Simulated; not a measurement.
## Molecular dynamics of H$_{4}$W$_{4}$CS$_{8}$

input.yaml

```yaml
accuracy: low
crystal:
  lattice:
    - [6.36, 0.0, 0.0]
    - [-3.18, 5.507922, 0.0]
    - [0.0, 0.0, 16.15]
  atoms:
    - { symbol: W, position: [-0.00032048, -0.00211703, 0.12708805] }
    - { symbol: S, position: [0.33306447, 0.16454341, 0.22433751] }
    - { symbol: S, position: [0.33303871, 0.16460236, 0.02982758] }
    - { symbol: W, position: [-0.00028991, 0.49791841, 0.12706957] }
    - { symbol: S, position: [0.33302875, 0.66451096, 0.22431256] }
    - { symbol: S, position: [0.33306446, 0.66461822, 0.02979187] }
    - { symbol: W, position: [0.49971625, -0.00210538, 0.12709151] }
    - { symbol: S, position: [0.83305091, 0.16452337, 0.22433063] }
    - { symbol: S, position: [0.8330251, 0.16457093, 0.02981149] }
    - { symbol: W, position: [0.49974094, 0.49794767, 0.12708859] }
    - { symbol: S, position: [0.8330894, 0.66447887, 0.22427519] }
    - { symbol: S, position: [0.83304067, 0.66461169, 0.02975198] }
    - { symbol: C, position: [0.66191385, 0.79931904, 0.46793863] }
    - { symbol: H, position: [0.83567535, 0.81499514, 0.45045516] }
    - { symbol: H, position: [0.64946792, 0.95120239, 0.44134305] }
    - { symbol: H, position: [0.51281191, 0.62789461, 0.44430951] }
    - { symbol: H, position: [0.64984449, 0.80315835, 0.53557322] }
basis:
  ecutwfc: 420.0
kpoints:
  mp_grid: { grid: [2, 2, 1] }
hamiltonian:
  xc: pbe
scf:
  occupations: { method: fermi_dirac, width: 0.05 }
  lower_state_search: "off"
md:
  timestep: 0.5
  n_steps: 130
  ensemble: nvt_nose_hoover
  temperature: 1200.0
  initial_velocities: maxwell_boltzmann
  seed: 271720
  nose_hoover: { tau: 200.0, chain_length: 3 }
```

Command:

```bash
$ dft run input.yaml --threads 1 --pin off --max-ram 3072MiB --backend cpu --events-out ev --progress --plain --runs-dir out
```

It starts from a relaxed structure.

Output, in part (step lines):

```
md step     0: t =     0.00 fs  T =  1200.0 K  F+E_penalty+E_count = -49081.68386950 eV  E_kin = 2.481792 eV  conserved = -49079.20207752 eV  (10 SCF iters)
md step     1: t =     0.50 fs  T =  1178.2 K  F+E_penalty+E_count = -49081.63666053 eV  E_kin = 2.436609 eV  conserved = -49079.20005175 eV  (8 SCF iters)
md step     2: t =     1.00 fs  T =  1121.9 K  F+E_penalty+E_count = -49081.51773752 eV  E_kin = 2.320207 eV  conserved = -49079.19753146 eV  (9 SCF iters)
md step     3: t =     1.50 fs  T =  1048.2 K  F+E_penalty+E_count = -49081.36316556 eV  E_kin = 2.167935 eV  conserved = -49079.19523369 eV  (9 SCF iters)
md step     4: t =     2.00 fs  T =   973.6 K  F+E_penalty+E_count = -49081.20716878 eV  E_kin = 2.013631 eV  conserved = -49079.19354647 eV  (9 SCF iters)
md step     5: t =     2.50 fs  T =   910.4 K  F+E_penalty+E_count = -49081.07544696 eV  E_kin = 1.882818 eV  conserved = -49079.19264789 eV  (6 SCF iters)
md step     6: t =     3.00 fs  T =   865.3 K  F+E_penalty+E_count = -49080.98200031 eV  E_kin = 1.789533 eV  conserved = -49079.19250079 eV  (5 SCF iters)
md step     7: t =     3.50 fs  T =   839.7 K  F+E_penalty+E_count = -49080.92940255 eV  E_kin = 1.736586 eV  conserved = -49079.19287000 eV  (5 SCF iters)
[... lines left out ...]
md step   129: t =    64.50 fs  T =   468.9 K  F+E_penalty+E_count = -49080.10710843 eV  E_kin = 0.969717 eV  conserved = -49079.19680203 eV  (6 SCF iters)
md step   130: t =    65.00 fs  T =   473.1 K  F+E_penalty+E_count = -49080.11469920 eV  E_kin = 0.978538 eV  conserved = -49079.19632559 eV  (9 SCF iters)
```

The steps, from the saved trajectory:

| time (fs) | T (K) | potential energy less start (eV) | conserved less start (meV/atom) |
| --- | --- | --- | --- |
| 0.0 | 1200 | 0.000 | 0.00 |
| 2.0 | 974 | 0.477 | 0.50 |
| 4.0 | 831 | 0.772 | 0.51 |
| 6.0 | 882 | 0.664 | 0.36 |
| 8.0 | 810 | 0.810 | 0.21 |
| 10.0 | 757 | 0.925 | 0.48 |
| 12.0 | 865 | 0.695 | 0.13 |
| 14.0 | 574 | 1.305 | 0.54 |
| 16.0 | 480 | 1.500 | 0.47 |
| 18.0 | 517 | 1.420 | 0.29 |
| 20.0 | 369 | 1.730 | 0.43 |
| 22.0 | 470 | 1.515 | 0.09 |
| 24.0 | 473 | 1.516 | 0.39 |
| 26.0 | 368 | 1.734 | 0.46 |
| 28.0 | 413 | 1.642 | 0.46 |
| 30.0 | 528 | 1.401 | 0.21 |
| 32.0 | 442 | 1.588 | 0.63 |
| 34.0 | 642 | 1.167 | 0.01 |
| 36.0 | 603 | 1.257 | 0.47 |
| 38.0 | 598 | 1.267 | 0.41 |
| 40.0 | 667 | 1.128 | 0.47 |
| 42.0 | 788 | 0.876 | 0.16 |
| 44.0 | 745 | 0.975 | 0.54 |
| 46.0 | 820 | 0.817 | 0.19 |
| 48.0 | 704 | 1.065 | 0.43 |
| 50.0 | 666 | 1.146 | 0.44 |
| 52.0 | 703 | 1.074 | 0.41 |
| 54.0 | 735 | 1.010 | 0.32 |
| 56.0 | 755 | 0.970 | 0.22 |
| 58.0 | 660 | 1.175 | 0.44 |
| 60.0 | 539 | 1.426 | 0.37 |
| 62.0 | 429 | 1.659 | 0.51 |
| 64.0 | 457 | 1.602 | 0.35 |

The run went to its last step. The conserved energy stayed within 0.76 meV per atom of its start (net change 0.34 meV per atom), so the integration is sound. The mean temperature of the second half is 46 % below the set value. A run of 0.065 ps of so small a system gives no equilibrium averages. Limits of this set-up: coarse k mesh, slab without dipole correction, no dispersion correction for a molecule that may bind weakly, low accuracy level.

Mean squared displacements from the first frame to the last, about the centre of mass: W 0.01 Å², S 0.02 Å², C 0.53 Å², H 1.23 Å².

Last frame:

```xyz
17
Lattice="6.3600 0.0000 0.0000 -3.1800 5.5079 0.0000 0.0000 0.0000 16.1500" Properties=species:S:1:pos:R:3
W -0.055 -0.058 2.119
S 1.669 0.924 3.594
S 1.581 0.721 0.406
W -1.511 2.820 2.089
S 0.110 3.720 3.627
S 0.041 3.817 0.414
W 3.179 0.050 2.005
S 4.713 0.993 3.657
S 4.860 0.933 0.536
W 1.640 2.648 2.011
S 3.090 3.476 3.726
S 3.083 3.709 0.524
C 1.003 4.349 7.269
H 2.036 3.882 7.408
H 1.084 5.519 7.289
H 0.396 4.298 6.288
H 0.434 4.111 8.085
```

Time of the run: 12 min on 1 thread of Intel(R) Xeon(R) CPU @ 2.60GHz (Ice Lake), on a shared host, peak memory 0.89 GiB.
